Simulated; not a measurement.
`CB(F)I` and `CB(F)C=O` differ in one atom or group.

PBE0-D4/def2-TZVP geometries, multiplicity 1. Each molecule was computed in one conformer, which needn't be the lowest.

Elements past krypton have def2 core potentials.

| property | `CB(F)I` |
| --- | --- |
| HOMO–LUMO gap (B3LYP/def2-TZVPP) / eV | 6.28 |
| HOMO energy (PBE/def2-TZVPP) / eV | -6.49 |
| HOMO energy (ωB97M-V/def2-TZVPP) / eV | -9.80 |
| LUMO energy (PBE0/def2-TZVPP) / eV | -0.91 |
| HOMO–LUMO gap (PBE0/def2-TZVPP) / eV | 6.74 |
| LUMO energy (PBE/def2-TZVPP) / eV | -1.87 |

(1) Give the same properties after the change, and the shifts. (Best estimate.)

Answers

(1) Computed: 
```csv
property,`CB(F)C=O`,shift
HOMO–LUMO gap (B3LYP/def2-TZVPP) / eV,4.28,-2.00
HOMO energy (PBE/def2-TZVPP) / eV,-5.63,0.86
HOMO energy (ωB97M-V/def2-TZVPP) / eV,-9.60,0.20
LUMO energy (PBE0/def2-TZVPP) / eV,-2.48,-1.57
HOMO–LUMO gap (PBE0/def2-TZVPP) / eV,4.74,-2.00
LUMO energy (PBE/def2-TZVPP) / eV,-3.56,-1.69
```

With PBE0 the HOMO rises by 0.42 eV and the LUMO falls by 1.57 eV, so the gap narrows by about 1.99 eV. PBE moves the HOMO by 0.86 eV and ωB97M-V by 0.20 eV.

B3LYP here is the variant with VWN-RPA as its local correlation; programs differ in this.

Spin–orbit coupling is left out; it splits and shifts lone-pair levels of the heavy atoms by tenths of an eV.

Positive LUMOs are unbound, so they and the gaps depend on the basis.

Wall-clock times of runs on species here (7 to 9 atoms): PBE0-D4/def2-TZVPP single point (2 runs), 2.4 to 2.8 s each; B97M-V/def2-TZVPP single point (2 runs), 7 to 7.5 s each; PBE0-D4/def2-TZVP relaxation (2 runs), 20 s to 2.2 min each; PBE0-D4/def2-TZVP vibrational analysis (2 runs), 1.7 to 2.4 min each. They ran on 2 threads of Intel Xeon at 2.6 GHz (where recorded). Some hosts were shared, so the times are rough. The program was a development build.
